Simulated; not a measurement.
`[CH3][Al]([OH])[OH]`. The species carries charge 0 and has multiplicity 1.

Z-matrix (Å, degrees):
```
C
Al 1 1.933
H 1 1.094 2 110.9
H 1 1.092 2 111.7 3 120.6
H 1 1.093 2 111.0 3 -118.5
O 2 1.698 1 118.6 3 63.1
O 2 1.698 1 119.1 3 -116.8
H 6 0.954 2 125.6 1 -179.7
H 7 0.955 2 125.4 1 179.7
```

Problem. List the harmonic frequencies (cm⁻¹, unscaled) at PBE0-D4/def2-TZVP. (An estimate is asked.)

Solution. The program gave: 13, 180, 235, 239, 293, 364, 562, 604, 630, 675, 699, 850, 906, 1224, 1444, 1446, 3049, 3124, 3143, 3973, 3976.

Wall times of runs on this molecule (9 atoms): PBE0-D4/def2-TZVP relaxation, 9 s; PBE0-D4/def2-TZVP vibrational analysis, 60 s. They ran on 4 threads of Arm Neoverse V1. The hosts were shared with other jobs. The program was a development build.
